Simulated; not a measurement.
Problem. All-electron atom: No84+ in [Ar] (the NIST ground configuration). Method: scalar-relativistic Kohn-Sham, LDA (Slater exchange, VWN5 correlation), spin-polarised, spherical densities, finite nucleus; Fermi nuclear charge, rms radius 5.9 fm (estimated from 0.836 A^(1/3) + 0.57 fm); computed with a radial shooting solver on a logarithmic mesh with Libxc functionals. Some entries of the table are withheld. Estimate them.

| orbital | occ. | eigenvalue (hartree) | <1/r> (bohr^-1) | <r^2> (bohr^2) |
|---|---|---|---|---|
| 1s | 2 | -5797.467 | 149.7 | 0.0001929 |
| 2s | 2 | -1356.981 | (1) | 0.002801 |
| 2p | 6 | -1138.956 | (2) | 0.002650 |
| 3s | 2 | -531.2802 | (3) | (4) |
| 3p | 6 | -469.4879 | (5) | (6) |

Solution. 
(1) 2s <1/r> (bohr^-1): 35.61
(2) 2p <1/r> (bohr^-1): 27.82
(3) 3s <1/r> (bohr^-1): 13.73
(4) 3s <r^2> (bohr^2): 0.01648
(5) 3p <1/r> (bohr^-1): 11.57
(6) 3p <r^2> (bohr^2): 0.01785

Cost: the run behind this took 0.11 s of wall time on one thread (processor not recorded).
